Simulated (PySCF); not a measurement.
Bk(87+): ionisation energy

Bk(87+) [Ne] → Bk(88+) [He] 2s2 2p5 [2p1/2^2 2p3/2^3, M_J = 3/2], as a difference of total energies. All numbers are calculated (PySCF 2.14, the two-component X2C-1e Hamiltonian, in an even-tempered Gaussian basis (16 s from 88 bohr⁻², ratio 2.4; 14 p from 110 bohr⁻², ratio 2.4; 5 d from 390 bohr⁻², ratio 2.6; 4 f from 580 bohr⁻², ratio 2.6)). Correlated levels: nothing frozen; the 26 highest virtual spinors dropped. "Screened" scales the spin-orbit matrix elements by Boettger's factors to mimic the two-electron term; Breit and QED terms are absent.

```
                    method  ionisation energy (eV)
           GHF (spin-free)                 29711.7
          GMP2 (spin-free)                 29713.6
 GHF (screened spin-orbit)                 28416.5
GMP2 (screened spin-orbit)                 28418.3
```

For this ion Breit and QED terms and the two-electron picture change, all absent here, outweigh the correlation shift from GHF to GMP2.

The spin-free rows lack the spin-orbit shift.

For comparison: 28380 ± 250 eV (theoretical estimate listed by NIST; NIST Atomic Spectra Database, ionization energies).
